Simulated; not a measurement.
Isolated molecules relaxed with PBE0-D4/def2-TZVP; ΔE leaves out vibrations. CCSD(T)/CBS adds triple-zeta CCSD(T) − MP2 to the extrapolated MP2 energy (def2 sets, frozen cores). This one scheme is used for every species. Functionals use def2-TZVPP. For Ga outer-core shells are correlated without core-valence functions, which leaves a few kJ/mol of doubt a bond. Scalar relativity is left out up to krypton. One conformer a species, not always the lowest.

Reaction (β-hydride elimination): `C[CH2][Ga]([Cl])[Cl]` → `[Cl][GaH][Cl]` + `C=C`

`C[CH2][Ga]([Cl])[Cl]`:

```xyz
10

C     0.782   -0.817    0.776
C     0.090    0.509    0.492
Ga   -0.919    0.553   -1.183
Cl   -1.032   -1.130   -2.503
Cl   -2.000    2.269   -1.865
H     0.069   -1.642    0.840
H     1.326   -0.777    1.723
H     1.500   -1.075   -0.006
H     0.804    1.337    0.442
H    -0.619    0.773    1.283
```

`[Cl][GaH][Cl]`:

```xyz
4

Cl    0.097    1.993    0.397
Ga   -0.166   -0.074   -0.033
Cl    1.623   -1.226   -0.057
H    -1.554   -0.693   -0.307
```

`C=C`:

Z-matrix (Å, degrees):
```
C
C 1 1.323
H 1 1.085 2 121.7
H 1 1.085 2 121.7 3 -180.0
H 2 1.085 1 121.7 3 -0.0
H 2 1.085 1 121.7 3 -180.0
```

```tsv
level	ΔE (kJ/mol)	difference from CCSD(T)/CBS
PBE-D4	150.2	4.8
revPBE-D4	145.5	0.1
r2SCAN0-D4	155.8	10.4
BHLYP-D4	142.9	-2.5
B2PLYP	132.3	-13.1
BHLYP	129.6	-15.8
LC-ωPBE	155.4	10.0
CCSD/def2-SVP	137.1	-8.3
HF/def2-QZVPP	104.4	-41.0
MP2/def2-QZVPP	157.4	12.0
CCSD(T)/CBS	145.4	0
```

Largest T1 diagnostic among the species: 0.011.

The D4 term adds +15.5 kJ/mol with B3LYP and +8.7 kJ/mol with PBE0; it sums over pairs of atoms, weighted by their polarisabilities, and B3LYP, whose exchange is more repulsive, gets the larger term. In def2-TZVPP, CCSD(T) changes the Hartree–Fock value by +34.9 kJ/mol (the triples alone add +2.1 kJ/mol) and MP2 changes it by +49.4 kJ/mol. From r2SCAN to r2SCAN0 (25 % exact exchange), in def2-TZVPP and without D4, ΔE moves by +5.9 kJ/mol.

B3LYP here is the variant with VWN-RPA as its local correlation; programs differ in this.

CCSD(T)/CBS has its own doubt, a few kJ/mol and more with outer-core shells, so smaller differences from it don't rank the levels.

Wall-clock times of runs on species here (4 to 10 atoms): CCSD(T)/def2-SVP single point (3 runs), 0.35 to 10 s each; LC-wPBE/def2-TZVPP single point (2 runs), 0.65 to 3.6 s each; PBE0-D4/def2-TZVPP single point (3 runs), 0.5 to 5.5 s each; r2SCAN0-D4/def2-TZVPP single point (3 runs), 1 to 8.5 s each; PBE0-D4/def2-TZVP relaxation (3 runs), 2.9 to 71 s each; PBE0-D4/def2-TZVP vibrational analysis (3 runs), 12 s to 3.9 min each. They ran on 2 to 4 threads of AMD EPYC 7R13 or Arm Neoverse V1 (where recorded). Some hosts were shared, so the times are rough. The program was a development build.
